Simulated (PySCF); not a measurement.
Compound: C5H6O2S2.
Numbering: `[CH3:1][S:2](=[O:3])(=[O:4])[c:5]1[cH:6][cH:7][s:8][cH:9]1` (hydrogens: H10, H11, H12 on C1; H13 on C6; H14 on C7; H15 on C9)

The same species was optimised twice, with GFN2-xTB and with PBE0-D3(BJ)/def2-SVP (PySCF), and the same property calculations (PySCF, gas phase) were run on both structures.

```
     coordinate  GFN2-xTB  PBE0-D3(BJ)/def2-SVP  change
      C1–S2 (Å)     1.817                 1.785  -0.032
      S2=O4 (Å)     1.436                 1.460  +0.024
      S2=O3 (Å)     1.436                 1.460  +0.024
      C5–C9 (Å)     1.357                 1.371  +0.014
      S2–C5 (Å)     1.782                 1.769  -0.013
      C6–C7 (Å)     1.357                 1.368  +0.011
      C5–C6 (Å)     1.413                 1.423  +0.010
      S8–C9 (Å)     1.714                 1.709  -0.005
      C7–S8 (Å)     1.722                 1.721  -0.001
   O3–S2–O4 (°)     118.6                 121.6    +3.0
   C1–S2–C5 (°)     102.7                 104.1    +1.4
   C1–S2–O3 (°)     108.6                 107.3    -1.3
   C1–S2–O4 (°)     108.6                 107.4    -1.2
   O4–S2–C5 (°)     108.8                 107.6    -1.2
   C7–S8–C9 (°)      91.3                  92.4    +1.1
   S2–C5–C9 (°)     123.1                 122.0    -1.1
   O3–S2–C5 (°)     108.4                 107.5    -0.9
C1–S2–C5–C6 (°)       -81                   -86      -5
```

Rotational constants: A = 2793, B = 771.9, C = 706.8 MHz (GFN2-xTB) against A = 2767, B = 780.1, C = 706.6 MHz (PBE0-D3(BJ)/def2-SVP). Point groups within 0.08 Å: C1 and C1.

On the GFN2-xTB structure: HOMO (eV) -7.73 [PBE0/pcSseg-1]; LUMO (eV) -1.28 [PBE0/pcSseg-1]; dipole (D) 4.83 [PBE0/pcSseg-1]; GIAO shielding of C1 (ppm) 135.0 [PBE0/pcSseg-1]; GIAO shielding of S2 (ppm) 221.6 [PBE0/pcSseg-1]; GIAO shielding of O3/O4 (mean) (ppm) 124.1 [PBE0/pcSseg-1]; GIAO shielding of C5 (ppm) 36.7 [PBE0/pcSseg-1]; GIAO shielding of C6 (ppm) 55.9 [PBE0/pcSseg-1]; GIAO shielding of C7 (ppm) 51.0 [PBE0/pcSseg-1]; GIAO shielding of S8 (ppm) 261.3 [PBE0/pcSseg-1]; GIAO shielding of C9 (ppm) 46.9 [PBE0/pcSseg-1].

**Question.** What do these properties become on the PBE0-D3(BJ)/def2-SVP structure?

**Answer.** 
| property | level | on GFN2-xTB | on PBE0-D3(BJ)/def2-SVP | change |
| --- | --- | --- | --- | --- |
| HOMO (eV) | PBE0/pcSseg-1 | -7.73 | -7.71 | +0.02 |
| LUMO (eV) | PBE0/pcSseg-1 | -1.28 | -1.31 | -0.03 |
| dipole (D) | PBE0/pcSseg-1 | 4.83 | 4.76 | -0.07 |
| energy, GFN2-xTB geometry as zero (kcal/mol) | PBE0/pcSseg-1 | 0.0 | -2.3 | -2.3 |
| GIAO shielding of C1 (ppm) | PBE0/pcSseg-1 | 135.0 | 134.7 | -0.3 |
| GIAO shielding of S2 (ppm) | PBE0/pcSseg-1 | 221.6 | 211.6 | -10.0 |
| GIAO shielding of O3/O4 (mean) (ppm) | PBE0/pcSseg-1 | 124.1 | 114.6 | -9.5 |
| GIAO shielding of C5 (ppm) | PBE0/pcSseg-1 | 36.7 | 35.1 | -1.6 |
| GIAO shielding of C6 (ppm) | PBE0/pcSseg-1 | 55.9 | 52.7 | -3.2 |
| GIAO shielding of C7 (ppm) | PBE0/pcSseg-1 | 51.0 | 49.1 | -1.9 |
| GIAO shielding of S8 (ppm) | PBE0/pcSseg-1 | 261.3 | 254.8 | -6.5 |
| GIAO shielding of C9 (ppm) | PBE0/pcSseg-1 | 46.9 | 45.0 | -1.9 |

The heavy atoms differ by 0.048 Å rms after alignment. Among bonds between heavy atoms C1–S2 changes most (-0.032 Å). Changes are differences of the printed values. Neither structure is proved a minimum here.

Conformer computed: `[CH3:1][S:2](=[O:3])(=[O:4])[c:5]1[cH:6][cH:7][s:8][cH:9]1`: C1–S2–C5–C6 -86°.

Wall times with 15 atoms in the input: PBE0/pcSseg-1 NMR shielding (2 runs), 35 to 37 s each; PBE0-D3(BJ)/def2-SVP geometry optimisation, 2.7 min. They ran on one thread (processor not recorded). The times give a sense of scale, and aren't a controlled comparison.
